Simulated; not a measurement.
Species: 2,3-dihydro-1,4-diselenine, C$_{4}$H$_{6}$Se$_{2}$, net charge 0, singlet state. SMILES: C1C[Se]C=C[Se]1

Atoms: C1, C2, Se3, C4, C5, Se6, H7, H8, H9, H10, H11, H12. Bonds: C1-C2, C1-Se6, C1-H7, C2-Se3, C2-H8, Se3-C4, C4-C5, C4-H9, C4-H10, C5-Se6, C5-H11, C5-H12.

Optimised bond lengths (Å) and angles (degrees) at several levels: HF/def2-TZVP with the program; r2SCAN/def2-TZVP with the program; B3LYP-D3(BJ)/def2-TZVP with the program; PBE0/def2-TZVP with the program; wB97X-V/def2-TZVP with the program.

```
coordinate  HF/def2-TZVP  r2SCAN/def2-TZVP  B3LYP-D3(BJ)/def2-TZVP  PBE0/def2-TZVP  wB97X-V/def2-TZVP
----------  ------------  ----------------  ----------------------  --------------  -----------------
C1-C2              1.314             1.334                   1.329           1.329              1.329
C1-Se6             1.898             1.890                   1.902           1.886                ___
C1-H7              1.075             1.085                   1.083           1.085                ___
Se3-C4             1.950             1.960                   1.969           1.949                ___
C4-C5              1.520             1.516                   1.517           1.513                ___
C4-H9              1.083             1.093                   1.091           1.093                ___
C4-H10             1.079             1.089                   1.087           1.089                ___
C5-Se6             1.950             1.960                   1.969           1.949                ___
C2-C1-Se6          129.2             129.5                   129.5           129.4                ___
C2-C1-H7           119.0             119.2                   119.3           119.1                ___
Se6-C1-H7          111.8             111.3                   111.2           111.5              111.8
C1-Se6-C5          100.4              99.7                    99.7            99.8                ___
Se3-C4-C5          113.6             113.5                   113.6           113.6                ___
```

Problem. Some entries are withheld; supply them.

Solution. 
- C1-Se6, wB97X-V/def2-TZVP: 1.891
- C1-H7, wB97X-V/def2-TZVP: 1.086
- Se3-C4, wB97X-V/def2-TZVP: 1.943
- C4-C5, wB97X-V/def2-TZVP: 1.522
- C4-H9, wB97X-V/def2-TZVP: 1.094
- C4-H10, wB97X-V/def2-TZVP: 1.091
- C5-Se6, wB97X-V/def2-TZVP: 1.943
- C2-C1-Se6, wB97X-V/def2-TZVP: 129.3
- C2-C1-H7, wB97X-V/def2-TZVP: 118.9
- C1-Se6-C5, wB97X-V/def2-TZVP: 99.6
- Se3-C4-C5, wB97X-V/def2-TZVP: 113.3
